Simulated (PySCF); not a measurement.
C3H3, charge +1, singlet, geometry from GFN2-xTB (a state made from the parent by changing its charge), with bond 4-3 at 2.0 times its length. Base run: CAMB3LYP/6-31G (PySCF).

Input for PySCF:
```python
from pyscf import gto, scf, dft

mol = gto.M(
    atom='''
C     1.458544   -0.060430    0.176637
C     0.330577    0.061365   -0.215420
C    -1.073881    0.003498    0.009463
H    -1.816243   -1.540831   -1.377811
H    -1.411847   -0.290028    1.015138
H    -1.434533    1.032095   -0.155048
''',
    basis='6-31g',
    charge=1,
    spin=0,
    verbose=4,
)

mf = dft.RKS(mol)
mf.xc = 'camb3lyp'
mf.kernel()
```

The base run was repeated with changes; each row names its change, and settings that it needs were set with it.

| change | ΔE vs base (mEh) | SCF cycles | outcome |
|---|---|---|---|
| base | 0.000 | 17 | converged |
| init_guess = mod_huckel | 0.000 | 18 | converged |
| solver = newton; init_guess = 1e | 0.000 | - | converged |
| level_shift = 0.5 (with mf.max_cycle = 100) | 0.000 | 39 | converged |
| conv_tol_grad = 1e-7 | 0.000 | 21 | converged |
| init_guess = 1e | 0.000 | 18 | converged |
| diis_space = 4 | 0.000 | 25 | converged |
| diis = off; damp = 0.6 (with mf.diis_start_cycle = 200; with mf.max_cycle = 150) | 0.000 | 109 | converged |
| level_shift = 0.1 (with mf.max_cycle = 100) | 0.000 | 24 | converged |
| diis_space = 2 | - | 50 | not converged |
| conv_tol = 1e-7 | 0.000 | 14 | converged |
| init_guess = atom | 0.000 | 18 | converged |
| init_guess = vsap | 0.000 | 17 | converged |
